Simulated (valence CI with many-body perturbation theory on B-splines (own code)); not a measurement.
**Forbidden lines of Ac⁸²⁺**

Calculated by valence CI with perturbative core correlation (CI+MBPT): five valence electrons over a frozen Dirac-Fock core [He], radial functions for each j: 11 s, 11 p, 10 d, 8 f, 5 g, 2 h, with the one-electron correlation potential Σ1, the two-electron term Σ2, the three-electron term Σ3, Breit, model QED; selected CI, second order for the rest, scaled by the run's own slope (own B-spline code, finite nucleus).

The last digits are not significant, and no measured levels were compared; by estimate large intervals hold to a few tenths of a per cent, small ones and those within an open d or f shell to about a per cent. Among the levels kept, up to 8600 cm⁻¹ of a level comes from second order outside the variational space, and about a tenth of that is noise between levels of different J, which matters for small intervals.

Lines 1 to 50 of 120 in falling wavelength, among levels below 21617 eV, chosen from the decays that carry over 1 % of a level's rate. Wavelengths and rates use the calculated energies. Electric multipoles are in the length gauge, E1 and E2 with the static RPA response of the core. Weak lines are less certain than strong ones. Lines between different terms over intervals too small for the method are left out, as are lines whose strength nearly cancels.

Levels are named by their leading jj configuration (3d3/2^4 stands for four electrons in 3d with j = 3/2), which in mixed levels can hold well under half, so a name can repeat and another be missing. Letters in brackets count levels of one name in rising energy.

```tsv
λ vac (Å)	Upper	Lower	Type	A (s⁻¹)	Branch %
3.703	(2s^2 2p1/2 2p3/2^2) J=3/2	(2s^2 2p1/2^2 2p3/2) J=3/2	M1	3.30e+11	99.6
3.690	(2s^2 2p3/2^3) J=3/2	(2s^2 2p1/2 2p3/2^2) J=1/2	M1	8.25e+10	8.0
3.688	(2s^2 2p1/2 2p3/2 3p3/2) J=5/2 [a]	(2s^2 2p1/2^2 3p3/2) J=3/2	M1	2.11e+11	1.4
3.679	(2s^2 2p1/2 2p3/2^2) J=5/2	(2s^2 2p1/2^2 2p3/2) J=3/2	M1	5.45e+10	92.2
3.679	(2s^2 2p1/2 2p3/2^2) J=5/2	(2s^2 2p1/2^2 2p3/2) J=3/2	E2	4.61e+09	7.8
3.676	(2s^2 2p1/2 2p3/2 3p1/2) J=1/2	(2s^2 2p1/2^2 3p1/2) J=1/2	M1	2.24e+11	4.0
3.670	(2s^2 2p1/2 2p3/2 3p1/2) J=3/2 [a]	(2s^2 2p1/2^2 3p1/2) J=1/2	M1	1.63e+11	2.4
3.660	(2s^2 2p3/2^2 3p1/2) J=3/2	(2s^2 2p1/2 2p3/2 3p1/2) J=3/2 [b]	M1	1.79e+11	1.4
3.611	(2s^2 2p3/2^3) J=3/2	(2s^2 2p1/2 2p3/2^2) J=5/2	M1	8.77e+10	8.6
3.601	(2s^2 2p1/2 2p3/2^2) J=1/2	(2s^2 2p1/2^2 2p3/2) J=3/2	M1	1.74e+11	97.9
3.601	(2s^2 2p1/2 2p3/2^2) J=1/2	(2s^2 2p1/2^2 2p3/2) J=3/2	E2	3.68e+09	2.1
3.593	(2s^2 2p3/2^2 3p1/2) J=5/2	(2s^2 2p1/2 2p3/2 3p1/2) J=5/2	M1	1.63e+11	1.3
3.588	(2s^2 2p3/2^3) J=3/2	(2s^2 2p1/2 2p3/2^2) J=3/2	M1	3.48e+11	33.9
3.581	(2s^2 2p3/2^2 3p1/2) J=5/2	(2s^2 2p1/2 2p3/2 3p1/2) J=3/2 [a]	M1	1.68e+11	1.4
3.576	(2s^2 2p3/2^2 3p1/2) J=3/2	(2s^2 2p1/2 2p3/2 3p1/2) J=1/2	M1	1.44e+11	1.1
3.498	(2s^2 2p3/2^2 3p1/2) J=1/2	(2s^2 2p1/2 2p3/2 3p1/2) J=3/2 [a]	M1	1.77e+11	1.5
3.492	(2s^2 2p3/2^2 3p1/2) J=1/2	(2s^2 2p1/2 2p3/2 3p1/2) J=1/2	M1	1.22e+11	1.0
1.820	(2s^2 2p1/2^2 5g9/2) J=9/2	(2s^2 2p1/2^2 3d5/2) J=5/2	E2	3.66e+12	1.8
1.759	(2s^2 2p1/2^2 5g7/2) J=7/2	(2s^2 2p1/2^2 3d3/2) J=3/2	E2	3.41e+12	1.6
0.9727	(2s^2 2p1/2 2p3/2 3p1/2) J=1/2	(2s^2 2p1/2 2p3/2^2) J=1/2	M1	1.33e+11	2.4
0.9723	(2s^2 2p1/2 2p3/2 3p1/2) J=3/2 [a]	(2s^2 2p1/2 2p3/2^2) J=1/2	E2	7.86e+11	11.8
0.9723	(2s^2 2p1/2 2p3/2 3p1/2) J=3/2 [a]	(2s^2 2p1/2 2p3/2^2) J=1/2	M1	6.93e+10	1.0
0.9714	(2s^2 2p1/2 2p3/2 3p1/2) J=5/2	(2s^2 2p1/2 2p3/2^2) J=1/2	E2	1.63e+12	19.7
0.9674	(2s^2 2p1/2^2 3p1/2) J=1/2	(2s^2 2p1/2^2 2p3/2) J=3/2	E2	8.38e+12	94.2
0.9674	(2s^2 2p1/2^2 3p1/2) J=1/2	(2s^2 2p1/2^2 2p3/2) J=3/2	M1	4.02e+11	4.5
0.9672	(2s^2 2p1/2 2p3/2 3p1/2) J=1/2	(2s^2 2p1/2 2p3/2^2) J=5/2	E2	1.71e+12	30.4
0.9667	(2s^2 2p1/2 2p3/2 3p1/2) J=3/2 [a]	(2s^2 2p1/2 2p3/2^2) J=5/2	M1	2.48e+11	3.7
0.9667	(2s^2 2p1/2 2p3/2 3p1/2) J=3/2 [a]	(2s^2 2p1/2 2p3/2^2) J=5/2	E2	1.03e+11	1.5
0.9667	(2s^2 2p1/2 2p3/2 3p1/2) J=3/2 [b]	(2s^2 2p1/2 2p3/2^2) J=1/2	E2	8.39e+11	6.9
0.9659	(2s^2 2p1/2 2p3/2 3p1/2) J=5/2	(2s^2 2p1/2 2p3/2^2) J=5/2	E2	4.73e+12	57.1
0.9659	(2s^2 2p1/2 2p3/2 3p1/2) J=5/2	(2s^2 2p1/2 2p3/2^2) J=5/2	M1	1.92e+11	2.3
0.9655	(2s^2 2p1/2 2p3/2 3p1/2) J=1/2	(2s^2 2p1/2 2p3/2^2) J=3/2	E2	2.57e+12	45.7
0.9655	(2s^2 2p1/2 2p3/2 3p1/2) J=1/2	(2s^2 2p1/2 2p3/2^2) J=3/2	M1	3.43e+11	6.1
0.9651	(2s^2 2p1/2 2p3/2 3p1/2) J=3/2 [a]	(2s^2 2p1/2 2p3/2^2) J=3/2	E2	4.97e+12	74.4
0.9646	(2s^2 2p3/2^2 3p1/2) J=3/2	(2s^2 2p3/2^3) J=3/2	E2	1.69e+12	13.3
0.9646	(2s^2 2p3/2^2 3p1/2) J=3/2	(2s^2 2p3/2^3) J=3/2	M1	4.03e+11	3.2
0.9646	(2s^2 2p3/2^2 3p1/2) J=5/2	(2s^2 2p3/2^3) J=3/2	E2	5.85e+12	47.4
0.9642	(2s^2 2p1/2 2p3/2 3p1/2) J=5/2	(2s^2 2p1/2 2p3/2^2) J=3/2	E2	1.18e+12	14.3
0.9612	(2s^2 2p1/2 2p3/2 3p1/2) J=3/2 [b]	(2s^2 2p1/2 2p3/2^2) J=5/2	E2	4.64e+12	38.3
0.9596	(2s^2 2p1/2 2p3/2 3p1/2) J=3/2 [b]	(2s^2 2p1/2 2p3/2^2) J=3/2	E2	4.58e+11	3.8
0.9596	(2s^2 2p1/2 2p3/2 3p1/2) J=3/2 [b]	(2s^2 2p1/2 2p3/2^2) J=3/2	M1	1.85e+11	1.5
0.9584	(2s^2 2p3/2^2 3p1/2) J=1/2	(2s^2 2p3/2^3) J=3/2	E2	4.37e+12	36.7
0.9584	(2s^2 2p3/2^2 3p1/2) J=1/2	(2s^2 2p3/2^3) J=3/2	M1	2.08e+11	1.8
0.9033	(2s^2 2p3/2^2 3d5/2) J=9/2	(2s 2p1/2 2p3/2^3) J=5/2	E2	4.80e+11	4.6
0.9022	(2s 2p1/2 2p3/2^2 3p3/2) J=7/2 [a]	(2s 2p1/2 2p3/2^3) J=3/2 [a]	E2	1.27e+12	1.4
0.9015	(2s 2p1/2 2p3/2^2 3p3/2) J=9/2	(2s 2p1/2 2p3/2^3) J=5/2	E2	1.16e+12	4.5
0.8995	(2s^2 2p1/2 2p3/2 3p3/2) J=3/2 [b]	(2s^2 2p1/2 2p3/2^2) J=1/2	E2	1.64e+12	11.7
0.8990	(2s^2 2p1/2 2p3/2 3p3/2) J=5/2 [b]	(2s^2 2p1/2 2p3/2^2) J=1/2	E2	1.72e+12	10.0
0.8985	(2s 2p1/2^2 2p3/2 3p3/2) J=1/2 [b]	(2s 2p1/2^2 2p3/2^2) J=3/2	E2	5.28e+12	3.7
0.8976	(2s^2 2p1/2 2p3/2 3p3/2) J=5/2 [a]	(2s^2 2p1/2 2p3/2^2) J=5/2	E2	6.82e+11	4.4
```

Time and hardware: the calculation behind this needed 2.4 min of wall time on one thread of Arm Neoverse V1. The host was shared, so the time is rough.
